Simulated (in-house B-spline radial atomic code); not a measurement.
The numbers below are computed, except where a source is named.
**C6 from the polarisability at imaginary frequency: Lr3+**

LC-wPBE linear response of the closed shell [Rn] 5f14, from a B-spline radial code for spherical atoms; scalar-relativistic (spin-free one-electron X2C), finite nucleus, no spin-orbit coupling; shells from n = 4 respond.

The dispersion coefficient of two like species is C6 = (3/π) ∫ α(iu)² du from 0 to ∞.

| u (hartree) | α(iu) (bohr³) |
| --- | --- |
| 0 | 5.931 |
| 0.24 | 5.658 |
| 0.56 | 4.881 |
| 0.96 | 3.931 |
| 1.6 | 2.798 |
| 2.4 | 1.929 |
| 3.6 | 1.228 |
| 5.6 | 0.6919 |
| 8 | 0.412 |
| 12 | 0.2183 |
| 20 | 0.09494 |
| 40 | 0.03059 |

**Question.** Fit one oscillator, α(iu) = α(0)/(1 + u²/ω²), through u = 0.96 and estimate C6.

**Answer.** From α(0)/α(iu) − 1 = 5.931/3.931 − 1 = 0.5088, ω = u/√0.5088 = 1.3459 hartree (36.6 eV). London's formula gives C6 = (3/4) α(0)² ω = 0.75 × 5.931² × 1.3459 = 35.51 hartree·bohr⁶, and the oscillator holds f = α(0) ω² = 10.74 electrons, of a sum of oscillator strengths of 81.2.

**Question.** How does that compare with the full integral?

**Answer.** The program's quadrature over all excitations gives C6 = 40.43, so the single oscillator is off by -12.2 %. At the last point the fit gives α = 0.00671 against 0.0306: higher excitations, and deeper shells where there are any, keep the true curve higher at large u.

The run behind this needed 6.2 s of wall time on one thread of Intel Xeon 6975P-C (Granite Rapids). The host was shared, so the time is rough.
